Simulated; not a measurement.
Gas-phase electronic energies from the program, PBE0-D4/def2-TZVP geometries. CBS: MP2 limit from def2 TZ/QZ plus the TZ coupled-cluster correction, frozen cores. This one scheme is used for every species. Functionals use def2-TZVPP. B3LYP here is the variant with VWN-RPA as its local correlation; programs differ in this. For Br outer-core shells are correlated without core-valence functions, which leaves a few kJ/mol of doubt a bond. Scalar relativity is left out up to krypton. One conformer a species, not always the lowest.

Reaction (redistribution): `NB(S)Br` + `CO[SiH2]Cl` → `NB(Cl)Br` + `CO[SiH2]S`

```tsv
level	ΔE (kJ/mol)	difference from CCSD(T)/CBS
r2SCAN-D4	28.3	-1.2
B3LYP-D4	29.0	-0.5
ωB97X-V	28.8	-0.7
PBE	24.9	-4.6
r2SCAN	28.1	-1.4
HF/def2-TZVPP	31.2	1.7
SCS-MP2/def2-TZVPP	29.6	0.1
HF/def2-QZVPP	31.4	1.9
HF/CBS(def2)	31.4	1.9
MP2/CBS(def2)	31.1	1.6
CCSD(T)/CBS	29.5	0
```

Largest T1 diagnostic among the species: 0.011.

CCSD(T)/CBS has its own doubt, a few kJ/mol and more with outer-core shells, so smaller differences from it don't rank the levels.

Wall times of runs on species here: PBE0-D4/def2-TZVP vibrational analysis (3 runs), 42 s to 2 min each. They ran on 2 threads of AMD EPYC 7R13 (where recorded), plus one NVIDIA H100 GPU for one of the runs. Some shared hosts and GPUs; development build.
